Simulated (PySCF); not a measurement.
HF2O (SMILES F[OH+]F), charge +1, singlet, at a GFN2-xTB geometry; BLYP/6-31G (PySCF).

PySCF was given this input:
```python
from pyscf import gto, scf, dft

mol = gto.M(
    atom='''
F    -0.021022    1.090998   -0.294972
O     0.159189    0.002840    0.494662
F    -0.050006   -1.095741   -0.273088
H    -0.634258    0.019968    1.155242
''',
    basis='6-31g',
    charge=1,
    spin=0,
    verbose=4,
    symmetry=True,
)

mf = dft.RKS(mol)
mf.xc = 'blyp'
mf.kernel()
mf.analyze()
```

What the program printed (banner, timings and long lists left out):

```
PySCF version 2.14.0

[INPUT] verbose = 4
[INPUT] num. atoms = 4
[INPUT] num. electrons = 26
[INPUT] charge = 1
[INPUT] spin (= nelec alpha-beta = 2S) = 0
[INPUT] symmetry True subgroup None
[INPUT] Mole.unit = angstrom
[INPUT] Symbol           X                Y                Z      unit          X                Y                Z       unit  Magmom
[INPUT]  1 F     -0.021022000000   1.090998000000  -0.294972000000 AA   -0.039725822591   2.061687422448  -0.557416294415 Bohr   0.0
[INPUT]  2 O      0.159189000000   0.002840000000   0.494662000000 AA    0.300823612043   0.005366822194   0.934775704230 Bohr   0.0
[INPUT]  3 F     -0.050006000000  -1.095741000000  -0.273088000000 AA   -0.094497644585  -2.070650393457  -0.516061527905 Bohr   0.0
[INPUT]  4 H     -0.634258000000   0.019968000000   1.155242000000 AA   -1.198573912314   0.037734051255   2.183090987595 Bohr   0.0

nuclear repulsion = 84.8758523948497
point group symmetry = Cs
symmetry origin: [ 1.39979713e-07  6.99898563e-08 -1.39979713e-07]
symmetry axis x: [ 0.99972952 -0.01344077 -0.01898002]
symmetry axis y: [0.01911189 0.00975214 0.99976979]
symmetry axis z: [-0.01325258 -0.99986211  0.01000638]
num. orbitals of irrep A' = 18
num. orbitals of irrep A" = 11
number of shells = 17
number of NR pGTOs = 70
number of NR cGTOs = 29
basis = 6-31g
ecp = {}

******** <class 'pyscf.dft.rks_symm.SymAdaptedRKS'> ********
method = SymAdaptedRKS
initial guess = minao
damping factor = 0
level_shift factor = 0
DIIS = <class 'pyscf.scf.diis.CDIIS'>
diis_start_cycle = 1
diis_space = 8
diis_damp = 0
SCF conv_tol = 1e-09
SCF conv_tol_grad = None
SCF max_cycles = 50
direct_scf = True
direct_scf_tol = 1e-13
XC library pyscf.dft.libxc version 7.1.2
    S. Lehtola, C. Steigemann, M. J. T. Oliveira, and M. A. L. Marques,  SoftwareX 7, 1–5 (2018)
XC functionals = blyp
    A. D. Becke,  Phys. Rev. A 38, 3098 (1988)
    C. Lee, W. Yang, and R. G. Parr,  Phys. Rev. B 37, 785 (1988)
    B. Miehlich, A. Savin, H. Stoll, and H. Preuss,  Chem. Phys. Lett. 157, 200 (1989)
radial grids:
    Treutler-Ahlrichs [JCP 102, 346 (1995); DOI:10.1063/1.469408] (M4) radial grids

becke partition: Becke, JCP 88, 2547 (1988); DOI:10.1063/1.454033
pruning grids: <function nwchem_prune>
grids dens level: 3
symmetrized grids: True
atomic radii adjust function: <function treutler_atomic_radii_adjust>
small_rho_cutoff = 0
Freeze 0 electrons in irreps []
    26 free electrons in irreps A' A"
Set gradient conv threshold to 3.16228e-05
Initial guess from minao.
tot grids = 52416
init E= -275.659579491022
HOMO (A') = -0.341343888341646  LUMO (A') = -0.104133978189805  gap/eV = 6.45481
cycle= 1 E= -274.624948572923  delta_E= 1.03  |g|= 0.752  |ddm|= 2.03
HOMO (A') = -0.628068830264168  LUMO (A') = -0.513642445860385  gap/eV = 3.11370
cycle= 2 E= -273.873859572114  delta_E= 0.751  |g|= 2.13  |ddm|= 1.79
HOMO (A') = -0.652587436482718  LUMO (A') = -0.498227921355036  gap/eV = 4.20034
cycle= 3 E= -274.750141725466  delta_E= -0.876  |g|= 0.0534  |ddm|= 1.23
HOMO (A') = -0.648744015871593  LUMO (A') = -0.491362036633378  gap/eV = 4.28258
cycle= 4 E= -274.751061784098  delta_E= -0.00092  |g|= 0.0137  |ddm|= 0.0902
HOMO (A') = -0.647267000251674  LUMO (A') = -0.490089183354915  gap/eV = 4.27703
cycle= 5 E= -274.751112099502  delta_E= -5.03e-05  |g|= 0.00506  |ddm|= 0.0181
HOMO (A') = -0.648084616638175  LUMO (A') = -0.491064027535594  gap/eV = 4.27275
cycle= 6 E= -274.751116594892  delta_E= -4.5e-06  |g|= 0.000236  |ddm|= 0.00339
HOMO (A') = -0.648065187635524  LUMO (A') = -0.491074612497514  gap/eV = 4.27193
cycle= 7 E= -274.75111660806  delta_E= -1.32e-08  |g|= 8.1e-05  |ddm|= 0.000329
HOMO (A') = -0.648066577020024  LUMO (A') = -0.491075299765318  gap/eV = 4.27195
cycle= 8 E= -274.751116609384  delta_E= -1.32e-09  |g|= 8.28e-06  |ddm|= 7.08e-05
HOMO (A') = -0.648067316877712  LUMO (A') = -0.491076195446234  gap/eV = 4.27195
cycle= 9 E= -274.7511166094  delta_E= -1.54e-11  |g|= 1.46e-06  |ddm|= 9.36e-06
HOMO (A') = -0.648067230166818  LUMO (A') = -0.491076215714003  gap/eV = 4.27194
Extra cycle  E= -274.751116609397  delta_E= 2.73e-12  |g|= 4.49e-06  |ddm|= 3.93e-06
converged SCF energy = -274.751116609397
**** SCF Summaries ****
Total Energy =                        -274.751116609396945
Nuclear Repulsion Energy =              84.875852394849730
One-electron Energy =                 -540.569002905492312
Two-electron Energy =                  180.942033901245594
Two-electron Coulomb Energy =          210.302505393168275
DFT Exchange-Correlation Energy =      -29.360471491922677
HOMO-LUMO gap [eV] =                     4.271943095946949
Wave-function symmetry = A'
occupancy for each irrep:     A'   A"
                               8    5
**** MO energy ****
MO #1 (A" #1), energy= -24.728392456497 occ= 2
MO #2 (A' #1), energy= -24.7283708458002 occ= 2
MO #3 (A' #2), energy= -19.4200004870493 occ= 2
MO #4 (A' #3), energy= -1.65385665032085 occ= 2
MO #5 (A" #2), energy= -1.48750526306327 occ= 2
MO #6 (A' #4), energy= -1.25500499641923 occ= 2
MO #7 (A' #5), energy= -0.964443296805751 occ= 2
MO #8 (A" #3), energy= -0.928268559290817 occ= 2
MO #9 (A' #6), energy= -0.854834405538177 occ= 2
MO #10 (A' #7), energy= -0.719935281683868 occ= 2
MO #11 (A" #4), energy= -0.709935581819108 occ= 2
MO #12 (A" #5), energy= -0.700096987548633 occ= 2
MO #13 (A' #8), energy= -0.648067230166818 occ= 2
MO #14 (A' #9), energy= -0.491076215714003 occ= 0
MO #15 (A" #6), energy= -0.448984185168144 occ= 0
MO #16 (A' #10), energy= -0.333219407264781 occ= 0
MO #17 (A' #11), energy= 0.317265748847674 occ= 0
MO #18 (A" #7), energy= 0.413821872747227 occ= 0
MO #19 (A' #12), energy= 0.439082292704699 occ= 0
MO #20 (A' #13), energy= 0.525818769446059 occ= 0
MO #21 (A' #14), energy= 0.712489373385424 occ= 0
 ** Mulliken pop on meta-lowdin orthogonal AOs  **
 ** Mulliken pop  **
pop of  0 F 1s            1.99996
pop of  0 F 2s            1.94555
pop of  0 F 3s            0.00332
pop of  0 F 2px           1.97578
pop of  0 F 2py           1.33760
pop of  0 F 2pz           1.63708
pop of  0 F 3px           0.00217
pop of  0 F 3py           0.00442
pop of  0 F 3pz           0.00325
pop of  1 O 1s            1.99994
pop of  1 O 2s            1.67845
pop of  1 O 3s            0.00192
pop of  1 O 2px           1.74333
pop of  1 O 2py           0.99364
pop of  1 O 2pz           1.21081
pop of  1 O 3px           0.00423
pop of  1 O 3py           0.01508
pop of  1 O 3pz           0.01145
pop of  2 F 1s            1.99996
pop of  2 F 2s            1.94555
pop of  2 F 3s            0.00332
pop of  2 F 2px           1.97031
pop of  2 F 2py           1.32706
pop of  2 F 2pz           1.65309
pop of  2 F 3px           0.00220
pop of  2 F 3py           0.00445
pop of  2 F 3pz           0.00319
pop of  3 H 1s            0.49967
pop of  3 H 2s            0.02322
 ** Mulliken atomic charges  **
charge of    0F =      0.09087
charge of    1O =      0.34115
charge of    2F =      0.09087
charge of    3H =      0.47711

WARN: System has nonzero charge 1; the dipole moment is origin-dependent.
Location of origin: [0. 0. 0.]

Dipole moment(X, Y, Z, Debye): -1.80050,  0.05147,  2.75809
```
